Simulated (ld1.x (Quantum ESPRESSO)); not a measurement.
Cutoff test, Md (Z = 101), TM

```
Element                 : mendelevium (Md)
Generator               : ld1.x (Quantum ESPRESSO) 7.5
Type                    : norm-conserving Troullier–Martins (Kleinman–Bylander form)
Functional              : PBEsol
Relativity              : non-relativistic
Frozen core             : [Xe] 4f14 5d10
Valence charge          : 23
Reference configuration : 5f13 6s2 6p6 6d0 7s2 7p0
Partial waves           : 6s (bound): rc 2.60 bohr; 6d (bound, empty): rc 2.80 bohr; 5f (bound): rc 0.90 bohr; 6p (bound): rc 2.30 bohr
Local potential         : the p channel
Core correction         : none
```

Occupied shells without a wave of their own: 7s. They enter only through the test configuration that unscreens the potential.

The pseudo-atom Hamiltonian at the reference potential is diagonalised in spherical Bessel functions j_l(qr) that vanish at 20 bohr, with q² up to the cutoff. All-electron valence levels (Ry): 6s -2.9331, 7s -0.2478, 6d -0.1613, 5f -1.0972, 6p -1.7175, 7p -0.0979.

Task: How do the lowest levels (Ry) of each channel move with the cutoff, and are there ghosts?

Result:

```csv
cutoff (Ry),s #1,s #2,s #3,d #1,f #1,f #2,p #1,p #2,p #3,Σ f·Δε (mRy)
8,-2.9139,-0.2778,-0.0027,-0.1385,0.0884,0.1949,-1.6899,-0.0970,0.0441,15616.8
15,-2.9317,-0.2782,-0.0029,-0.1607,0.0884,0.1947,-1.7103,-0.1006,0.0429,15457.9
25,-2.9326,-0.2782,-0.0029,-0.1612,0.0883,0.1946,-1.7171,-0.1008,0.0428,15415.2
35,-2.9331,-0.2782,-0.0029,-0.1613,0.0883,0.1946,-1.7173,-0.1009,0.0428,15413.1
50,-2.9331,-0.2782,-0.0029,-0.1613,0.0883,0.1943,-1.7175,-0.1009,0.0428,15411.6
70,-2.9331,-0.2782,-0.0029,-0.1613,0.0882,0.1926,-1.7175,-0.1009,0.0428,15409.8
100,-2.9331,-0.2782,-0.0029,-0.1613,-0.4561,0.0886,-1.7175,-0.1009,0.0428,8333.4
140,-2.9331,-0.2782,-0.0029,-0.1613,-0.9489,0.0885,-1.7175,-0.1009,0.0428,1927.5
180,-2.9331,-0.2782,-0.0029,-0.1613,-1.0702,0.0885,-1.7175,-0.1009,0.0428,350.7
260,-2.9331,-0.2782,-0.0029,-0.1613,-1.0969,0.0885,-1.7175,-0.1009,0.0428,3.4
400,-2.9331,-0.2782,-0.0029,-0.1613,-1.0972,0.0885,-1.7175,-0.1009,0.0428,0.0
```

Result: no extra level below or beside the all-electron valence levels (s, d, f, p tested); 10 mRy is reached at 260 Ry and 1 mRy at over 300 Ry.

The potential misses its own reference levels by up to 0.4 eV. 1 of 7 tests not solved or not reliable.

Run time: the run behind this took 10 s (wall time) on one thread (processor not recorded).
